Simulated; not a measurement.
A set of 12 reactions (substitution), with CCSD(T)/CBS values in kJ/mol:

```csv
reaction,ΔE
`CCCCC(C)C` + `CCS` → `CCCSCC` + `CC(C)C`,-0.2
`FCC(F)Br` + HCl → `FC(Cl)Br` + `CF`,47.7
`C=C(Cl)[SiH2][SiH3]` + CH₃OH → `C=C(Cl)OC` + `[SiH3][SiH3]`,54.0
`OCO[SiH2]S` + `CB(O)S` → `CB(O)SCO` + `O[SiH2]S`,-7.6
`C=C(N)CBr` + HI → `C=C(N)CI` + HBr,-14.6
`C=C(C)C=S` + `CBCO` → `CBCOC` + `C=CC=S`,51.8
`C=C([SeH])CO` + H–F → `C=C(F)[SeH]` + CH₃OH,65.6
`C[CH2][AlH][OH]` + H₂Se → `[OH][AlH][CH2][SeH]` + CH₄,-33.3
`N=C(O)CO` + `N=CF` → `OC/N=C\F` + `N=CO`,20.4
`BCOC(F)=[Se]` + `N=C[SeH]` → `BC/N=C/[SeH]` + `OC(F)=[Se]`,-17.3
`CB[CH2][AlH2]` + CH₃OH → `CBCOC` + `[AlH3]`,116.1
`FCC(F)Br` + HI → `FCC(F)I` + HBr,-12.6
```

Program: an electronic-structure code. Geometries: PBE0-D4/def2-TZVP. ΔE: electronic, gas phase. CCSD(T)/CBS is the MP2 limit (def2-TZVPP, def2-QZVPP) plus CCSD(T) − MP2 in def2-TZVPP, frozen cores. This one scheme is used for every species. Double bonds are as drawn, so ΔE can hold a change between cis and trans. DFT in def2-TZVPP. def2 core potentials past Kr. For Br, I, Se outer-core shells are correlated without core-valence functions, which leaves a few kJ/mol of doubt a bond. Scalar relativity is left out up to krypton. One conformer a species, not always the lowest. Close contacts that the SMILES don't draw, and that count in the energies: Se···Al 2.72 Å in `[OH][AlH][CH2][SeH]`.

Q: Give the mean, mean absolute and largest difference (level minus CCSD(T)/CBS, kJ/mol) for: PBE0-D4, ωB97X-V, B2PLYP, PBE, PBE0, HF/def2-TZVPP, MP2/def2-TZVPP, SCS-MP2/def2-TZVPP, CCSD/def2-TZVPP, CCSD(T)/def2-TZVPP, HF/def2-QZVPP, MP2/def2-QZVPP, SCS-MP2/def2-QZVPP, MP2/CBS(def2). (An estimate is asked.)

A: the program gave:
| level | mean | mean absolute | largest |
| --- | --- | --- | --- |
| PBE0-D4 | -2.3 | 4.1 | -13.3 |
| ωB97X-V | -1.9 | 7.0 | -19.5 |
| B2PLYP | -3.0 | 5.7 | -17.9 |
| PBE | -6.1 | 7.5 | -27.7 |
| PBE0 | -3.0 | 5.4 | -19.3 |
| HF/def2-TZVPP | -0.8 | 12.5 | -26.2 |
| MP2/def2-TZVPP | 0.4 | 2.5 | 7.6 |
| SCS-MP2/def2-TZVPP | -0.7 | 2.6 | -4.9 |
| CCSD/def2-TZVPP | 1.0 | 4.9 | 8.4 |
| CCSD(T)/def2-TZVPP | 0.2 | 3.4 | 5.8 |
| HF/def2-QZVPP | -0.9 | 12.2 | -26.5 |
| MP2/def2-QZVPP | 0.3 | 3.8 | 9.9 |
| SCS-MP2/def2-QZVPP | -0.8 | 1.1 | -2.8 |
| MP2/CBS(def2) | 0.2 | 5.1 | 11.9 |

The largest T1 diagnostic in the set is 0.016, for `C=CC=S` (customary mark 0.02).

CCSD(T)/CBS is a level of theory with its own doubt, and the functionals carry their triple-zeta basis error, so these figures describe this set and don't rank the functionals.

Wall-clock times of runs on species here (2 to 23 atoms): PBE0-D4/def2-TZVPP single point (42 runs), 0.15 to 7.5 s each on 2 to 4 threads, plus one NVIDIA H100 GPU for 3 of the runs; CCSD(T)/def2-QZVPP single point (11 runs), 0.75 s to 9.2 min each on 2 threads; PBE0-D4/def2-TZVP relaxation (42 runs), 0.65 s to 2.3 min each on 2 to 4 threads, plus one NVIDIA H100 GPU for 3 of the runs; PBE0-D4/def2-TZVP vibrational analysis (29 runs), 1.2 s to 3.4 min each on 2 to 4 threads. They ran on various AMD EPYC, Arm Neoverse and Intel Xeon processors (where recorded). Some hosts and some GPUs were shared, and the program was a development build.
